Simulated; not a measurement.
Coherent X-ray form factor from a spherical all-electron density. All-electron calculation, Dirac Kohn-Sham, PBE, spin-unpolarised, spherical densities, point nucleus. Program: a radial shooting solver on a logarithmic mesh with Libxc functionals.

sin(theta)/lambda (1/angstrom),f0 (electrons)
0.05,66.894
0.1,66.577
0.15,66.056
0.2,65.338
0.25,64.437
0.3,63.367
0.4,60.791
0.5,57.764
0.6,54.448
0.8,47.539
1,40.994
1.25,34.000
1.5,28.438
2,20.772

The species is in the configuration that NIST lists as its ground one. Which atom or ion scatters so?

Answer. The nobelium ion No35+, [Kr] 4d10 4f14 5s2 5p5. Extrapolating in s^2 from the first two rows gives f0(0) = 67.0, near the electron count 67; among species with that count, the fall with angle is slower the higher Z, and the table is that of Z = 102; from so few rows the species is fixed only to a neighbour or two.

Cost: the calculation behind this took 0.17 s of wall time on one thread (processor not recorded).
